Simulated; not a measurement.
Input:

Input:
```yaml
crystal:
  periodic: [false, false, false]
  atoms:
    - {symbol: C, position_ang: [-0.09534627, 1.33111814, 0.01210732]}
    - {symbol: C, position_ang: [-1.15115099, 0.32887739, -0.51642207]}
    - {symbol: S, position_ang: [-0.00769884, -1.07353584, 0.23359474]}
    - {symbol: C, position_ang: [1.08230038, 0.36502231, -0.12213402]}
    - {symbol: H, position_ang: [-0.18230125, 1.60497330, 1.08577572]}
    - {symbol: H, position_ang: [-0.00473891, 2.26771602, -0.56254106]}
    - {symbol: H, position_ang: [-2.06591090, 0.35397813, 0.10241114]}
    - {symbol: H, position_ang: [1.42919648, 0.31009034, -1.15886004]}
    - {symbol: H, position_ang: [1.93211740, 0.48970859, 0.55439091]}
basis:
  gaussian:
    orbitals: def2-TZVPD
hamiltonian:
  xc: {name: PBE}
total_charge: -1
output: {forces: true}
```

Q: Predict the final energy.

A: -515.16860 Eh (PBE/def2-TZVPD). The basis has 202 functions.
